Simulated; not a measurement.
Reactions of AlClH$_{5}$NSi (`[SiH3][NH][AlH][Cl]`).

Program: an electronic-structure code. Geometries: PBE0-D4/def2-TZVP. ΔE: electronic, gas phase. CCSD(T)/CBS is the MP2 limit (def2-TZVPP, def2-QZVPP) plus CCSD(T) − MP2 in def2-TZVPP, frozen cores. This one scheme is used for every species, atoms too. Functionals use def2-TZVPP. B3LYP here is the variant with VWN-RPA as its local correlation; programs differ in this. Open shells (•) are unrestricted, without spin–orbit coupling. Spin–orbit coupling would lower the free atoms: a little for Al, Cl, Si. def2 core potentials past Kr. Bonds to In, Te are less sure, by a few kJ/mol each and by 10 to 20 or more in all where they break to atoms, as the def2 sets lack core-valence functions. Each species was taken in one conformer, which may not be the lowest.

| reaction | B3LYP-D4 (kcal/mol) | CCSD/CBS(def2) (kcal/mol) | MP2/CBS(def2) (kcal/mol) |
| --- | --- | --- | --- |
| `[SiH3][NH][AlH][Cl]` + `S[SiH]1CO1` → `[SiH3]S[SiH]1CO1` + `[NH2][AlH][Cl]` | -2.4 | -2.2 | -3.4 |
| `[SiH3][NH][AlH][Cl]` + `CO[SiH](O)O` → `CO[SiH](O)O[SiH3]` + `[NH2][AlH][Cl]` | -13.3 | -13.1 | -12.4 |
| `[SiH3][NH][AlH][Cl]` + `OBS` → `SB[O][AlH][Cl]` + `N[SiH3]` | -9.9 | -9.6 | -9.0 |
| `[SiH3][NH][AlH][Cl]` → Al• + Cl• + 5 H• + N• + Si• | 676.1 | 672.1 | 686.3 |
| `[SiH3][NH][AlH][Cl]` + `[OH][In]([OH])[SH]` → `[OH][In]([SH])[O][SiH3]` + `[NH2][AlH][Cl]` | -12.7 | -13.5 | -13.1 |
| `[SiH3][NH][AlH][Cl]` + `N=C=O` → `O=C=[N][AlH][Cl]` + `N[SiH3]` | -9.3 | -9.8 | -9.4 |
| `[SiH3][NH][AlH][Cl]` + H₂O → `[OH][AlH][NH][SiH3]` + HCl | 6.8 | 7.9 | 8.4 |
| `[SiH3][NH][AlH][Cl]` + `O=C=N[SiH2]O` → `O=C=[N][AlH][Cl]` + `O[SiH2]N[SiH3]` | -2.5 | -2.7 | -2.3 |
| `[SiH3][NH][AlH][Cl]` + dimethylamine → `C[N](C)[AlH][Cl]` + `N[SiH3]` | 2.1 | 2.8 | 2.0 |
| `[SiH3][NH][AlH][Cl]` + H₂Te → `[SiH3][NH][AlH][TeH]` + HCl | 12.4 | 11.4 | 9.9 |

Q: Give the CCSD(T)/CBS values in the same order. (Best estimate.)

A: Computed: -2.6, -12.5, -9.0, 680.2, -13.2, -9.0, 7.9, -2.6, 2.5, 10.7 kcal/mol.

Largest T1 diagnostic: 0.018, for Al•.

Wall-clock times of runs on species here (2 to 14 atoms): PBE0-D4/def2-TZVPP single point (22 runs), 0.2 to 8.5 s each on 2 to 4 threads, plus one NVIDIA H100 GPU for one of the runs; PBE0-D4/def2-TZVP vibrational analysis (18 runs), 0.8 s to 3.2 min each on 2 to 4 threads. They ran on various AMD EPYC, Arm Neoverse and Intel Xeon processors (where recorded). Some hosts and some GPUs were shared, so the times are rough. The program was a development build.
